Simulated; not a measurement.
Cm IV, configuration [Hg] 5f(up 3.5, down 3.5) 6p(up 3, down 3) (fractional occupations, a model configuration). Calculated with a radial shooting solver on a logarithmic mesh with Libxc functionals: scalar-relativistic Kohn-Sham, PBE, spin-polarised, spherical densities, point nucleus.

Normalised radial functions P(r) = r R(r), r in bohr:

```
   r/bohr * 6s (the largest magnitude, 0.947, reaches the edge; | marks zero)
 0.002253                             |  *
 0.003498                             |   *
 0.005432                             |   *
 0.008367                             |  *
  0.01299                             |*
  0.02017                          *  |
  0.03132                       *     |
  0.04863                          *  |
  0.07551                             |    *
   0.1172                             |      *
   0.1806                       *     |
   0.2804                     *       |
   0.4354                             |             *
    0.676                             |   *
     1.05  *                          |
     1.63      *                      |
    2.531                       *     |
    3.898                             *
```

6s: eigenvalue -80.102 eV, 5 radial nodes at r = 0.0142, 0.0590, 0.152, 0.333, 0.715 bohr, <r> = 1.34 bohr, 90 % of the charge inside 1.90 bohr.

The run behind this took 0.49 s of wall time on one thread (processor not recorded).
